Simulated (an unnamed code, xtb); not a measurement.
One start, two levels: ZrCl4 (intended: SMILES [Cl][Zr]([Cl])([Cl])[Cl]), every atom displaced at random, sigma 0.20 A.

```xyz
5

Zr    -0.1847    -0.2884    -0.0139
Cl    -0.1915     0.2896    -2.2521
Cl     0.5941     2.0826     1.0783
Cl    -2.1103    -0.8704     0.7454
Cl     1.8925    -1.2135     0.4423
```
Charge 0, spin multiplicity 1.

With GFN2-xTB as run in xtb the first stationary point (minimum) lies 24.5 kcal/mol below the start; the intended bonds are there; point group Td.

### Question
What does PBE0/def2-TZVP with def2 ECPs, restricted (unnamed code) give from the same start?

### Answer
The same connectivity: the first stationary point (minimum) lies 32.5 kcal/mol below the start; the intended bonds are there; point group Td.
Bonds (Å): Zr1–Cl2 2.318, Zr1–Cl3 2.317, Zr1–Cl4 2.318, Zr1–Cl5 2.318; angles (°): Cl2–Zr1–Cl3 109.5, Cl2–Zr1–Cl4 109.4, Cl2–Zr1–Cl5 109.5, Cl3–Zr1–Cl4 109.5, Cl3–Zr1–Cl5 109.4, Cl4–Zr1–Cl5 109.6.  Bonds are judged by distance (1.2 times the sum of covalent radii, 1.32 for bridging hydrogen, 1.5 where pieces are held stiffly; atoms across a flat four-ring of two O, N, S or halogen bridges, and doubly bridged s-block atoms, are not joined).
